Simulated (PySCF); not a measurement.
Isomers of C5H7O2P, mass 130.018 u with the commonest isotopes. The calculation used CAM-B3LYP/def2-SVPD in PySCF (dipole) on a GFN2-xTB geometry, gas phase. One conformer each, none proved a minimum here; rigid rotors.

Task: Order these by out-of-plane moment Σ m c² = (Ia + Ib − Ic)/2, largest first.
A. `[OH:1][CH2:2][PH:3][c:4]1[cH:5][cH:6][cH:7][o:8]1` with H–O1–C2–P3 -59°, O1–C2–P3–C4 56°, C2–P3–C4–C5 -89°
B. `[CH2:1]=[CH:2][P@:3]1(=[O:4])[CH:5]=[C:6]1[O:7][CH3:8]` with C1–C2–P3–O4 -1°, C5–C6–O7–C8 174°
C. `[CH2:1]=[CH:2][P@:3](=[O:4])([OH:5])[C:6]#[C:7][CH3:8]` with C1–C2–P3–O4 -8°, C2–P3–O5–H 135°

Result: B (70.43 u·Å²), C (59.75 u·Å²), A (51.29 u·Å²).

Task: Order these by rotational constant A, largest first.
A. `[CH2:1]=[CH:2][P@:3]1(=[O:4])[CH:5]=[C:6]1[O:7][CH3:8]` with C1–C2–P3–O4 -1°, C5–C6–O7–C8 174°
B. `[OH:1][CH2:2][PH:3][c:4]1[cH:5][cH:6][cH:7][o:8]1` with H–O1–C2–P3 -59°, O1–C2–P3–C4 56°, C2–P3–C4–C5 -89°
C. `[CH2:1]=[CH:2][P@:3](=[O:4])([OH:5])[C:6]#[C:7][CH3:8]` with C1–C2–P3–O4 -8°, C2–P3–O5–H 135°

Result: B (3306 MHz), A (2900 MHz), C (2703 MHz).

Task: Order these by radius of gyration √(Σ m r²/M), largest first.
A. `[CH2:1]=[CH:2][P@:3]1(=[O:4])[CH:5]=[C:6]1[O:7][CH3:8]` with C1–C2–P3–O4 -1°, C5–C6–O7–C8 174°
B. `[OH:1][CH2:2][PH:3][c:4]1[cH:5][cH:6][cH:7][o:8]1` with H–O1–C2–P3 -59°, O1–C2–P3–C4 56°, C2–P3–C4–C5 -89°
C. `[CH2:1]=[CH:2][P@:3](=[O:4])([OH:5])[C:6]#[C:7][CH3:8]` with C1–C2–P3–O4 -8°, C2–P3–O5–H 135°

Result: C (2.188 Å), A (2.045 Å), B (2.013 Å).

```tsv
SMILES	point group	Ia (u·Å²)	Ib (u·Å²)	Ic (u·Å²)	κ	μa (D)	μb (D)	μc (D)
C=C[P@]1(=O)C=C1OC	C1	174.29	440.08	473.52	-0.91	0.82	2.98	2.38
OCPc1ccco1	C1	152.86	425.05	475.32	-0.89	1.68	0.51	0.07
C=C[P@](=O)(O)C#CC	C1	186.98	495.13	562.61	-0.86	2.24	1.75	2.01
```

Cost: 3 timed runs behind this (TDDFT CAM-B3LYP/def2-SVPD; inputs of 15 atoms) needed 53 s to 2.2 min of wall time each, on one thread of Arm Neoverse V1 (where recorded). Some hosts were shared with other jobs, which can slow a run.
